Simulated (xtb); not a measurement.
F5Nb, charge +1, doublet, geometry from GFN2-xTB (such geometries of metal compounds can be far from the true shape) (the multiplicity is a formal guess).

Here is a job for xtb.
```
$ xtb mol.xyz --gfn 0 --chrg 1 --uhf 1 --gbsa chcl3 --json

# file mol.xyz
6

Nb     0.00000000    -0.00000000     0.00000000
F      1.47391396    -0.91144717    -0.52850996
F     -0.32893565     0.24552260     1.76465325
F     -1.14497831     0.66592457    -1.23614328
F     -0.95251155    -1.56350580     0.03998576
F      0.95251155     1.56350580    -0.03998576
```

### Question
What does this run give for the partial charges in atom order, total energy?

### Answer

```yaml
partial_charges_in_atom_order: Nb1 0.89, F2 0.02, F3 0.02, F4 0.02, F5 0.02, F6 0.02
total_energy: -19.4846 Eh
```

The run reports a solvation energy of zero although `--gbsa chcl3` was set, which isn't credible for a cation, so don't take this total energy as one in chloroform.
